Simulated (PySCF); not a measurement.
Input for PySCF (2-chlorophenyl cation, set as a singlet, with the bond between C6 and H10 stretched to 1.8 times its length, so not an equilibrium structure):
```python
from pyscf import gto, scf, mcscf, mrpt
import numpy

mol = gto.M(
    atom='''
Cl    2.216381   -0.589058   -0.070193
C     0.576138   -0.227743   -0.018616
C    -0.532843   -0.966882    0.011385
C    -1.847665   -0.839468    0.051926
C    -2.237982    0.515470    0.070485
C    -1.240295    1.474178    0.044950
C     0.087060    1.128712    0.002948
H    -2.574496   -1.636494    0.070040
H    -3.291658    0.748511    0.103622
H    -1.727372    3.361373    0.069082
H     0.872090    1.873745   -0.017190
''',
    basis='sto-3g',
    charge=1,
    spin=0,
    verbose=3,
)

mf = scf.RHF(mol)
mf.kernel()
mc = mcscf.CASCI(mf, 4, 4)
mc.fix_spin_(ss=0.0)
mc.kernel()
occ = numpy.linalg.eigvalsh(mc.fcisolver.make_rdm1(mc.ci, mc.ncas, mc.nelecas))[::-1]
ss = mc.fcisolver.spin_square(mc.ci, mc.ncas, mc.nelecas)[0]
print('natural occupations', occ.round(4), ' <S^2>', round(ss, 4))
e2 = mrpt.NEVPT(mc).kernel()
print('E(NEVPT2) = %.10f' % (mc.e_tot + e2))
```

### Question
What does this run give for the total energy, nuclear repulsion energy, number of basis functions, SCF-reference HOMO-LUMO gap, SCF-reference Mulliken (on the basis functions themselves) charges in atom order, natural occupations of the active orbitals?

### Answer

| Quantity | Value |
|---|---|
| total energy | -18535.6935 eV |
| nuclear repulsion energy | 302.9926 Eh |
| number of basis functions | 43 |
| SCF-reference HOMO-LUMO gap | 10.09 eV |
| SCF-reference Mulliken (on the basis functions themselves) charges in atom order | Cl1 0.08, C2 0.03, C3 0.30, C4 -0.06, C5 -0.02, C6 0.03, C7 -0.03, H8 0.19, H9 0.15, H10 0.18, H11 0.15 |
| natural occupations of the active orbitals | 2.00, 1.79, 0.21, 0.00 |
